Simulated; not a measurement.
All-electron atom: Po L in [Ar] 3d10 4s2 4p5. Method: scalar-relativistic Kohn-Sham, SCAN, spin-polarised, spherical densities, finite nucleus; open shells are filled with parallel spins first (spin-orbit coupling, left out, can overturn this in heavy ions); meta-GGA in the generalised Kohn-Sham scheme; Fermi nuclear charge, rms radius 5.5628 fm; computed with a radial shooting solver on a logarithmic mesh with Libxc functionals.

Normalised radial functions P(r) = r R(r), r in bohr:

```
   r/bohr * 3d up, o 4s down, + 4p down (the largest magnitude, 2.66, reaches the edge; | marks zero, & curves that meet)
0.0005973                             & o
0.0006734                             & o
0.0007593                             & o
0.0008561                             & o
0.0009653                             & o
  0.00108                             &  o
 0.001217                             &  o
 0.001373                             &  o
 0.001547                             &  o
 0.001745                             &   o
 0.001967                             &   o
 0.002218                             &   o
 0.002501                             &    o
  0.00282                             &    o
 0.003154                             *+   o
 0.003556                             *+   o
 0.004009                             *+    o
 0.004521                             *+    o
 0.005097                             *+    o
 0.005747                             *+    o
 0.006479                             * +   o
 0.007306                             * +   o
 0.008237                             *  +  o
 0.009213                             *  + o
  0.01039                             *  + o
  0.01171                             *   &
  0.01321                             |* o +
  0.01489                             |*o  +
  0.01679                             |&    +
  0.01893                            o| *    +
  0.02134                           o | *     +
  0.02406                         o   |  *    +
  0.02691                        o    |  *     +
  0.03035                      o      |   *    +
  0.03421                     o       |     *  +
  0.03858                    o        |      * +
  0.04349                    o        |       +*
  0.04904                    o        |      +   *
  0.05529                      o      |    +       *
  0.06234                        o    | +             *
  0.07029                            &|                  *
  0.07862                         +   | o                  *
  0.08864                     +       |     o                *
  0.09995                   +         |         o              *
   0.1127                 +           |           o              *
   0.1271                +            |            o             *
   0.1433                 +           |           o             *
   0.1615                    +        |        o               *
   0.1821                         +   |  o                  *
   0.2053                         o   | +                *
   0.2297                   o         |       +      *
    0.259             o               |           * +
    0.292         o                   |       *          +
   0.3292        o                    |    *               +
   0.3712         o                   |  *                +
   0.4185            o                | *              +
   0.4718                 o           |*            +
    0.532                     o       *        +
   0.5998                        o    *     +
   0.6709                           o *  +
   0.7564                            o*+
   0.8529                             &+
   0.9616                             &
    1.084                             &
```

3d up: eigenvalue -5163.9 eV, 0 radial nodes, <r> = 0.152 bohr, 90 % of the charge inside 0.233 bohr. 4s down: eigenvalue -3097.4 eV, 3 radial nodes at r = 0.0180, 0.0733, 0.193 bohr, <r> = 0.333 bohr, 90 % of the charge inside 0.471 bohr. 4p down: eigenvalue -2830.3 eV, 2 radial nodes at r = 0.0674, 0.196 bohr, <r> = 0.345 bohr, 90 % of the charge inside 0.491 bohr.

Run time: the run behind this took 0.17 s of wall time on one thread (processor not recorded).
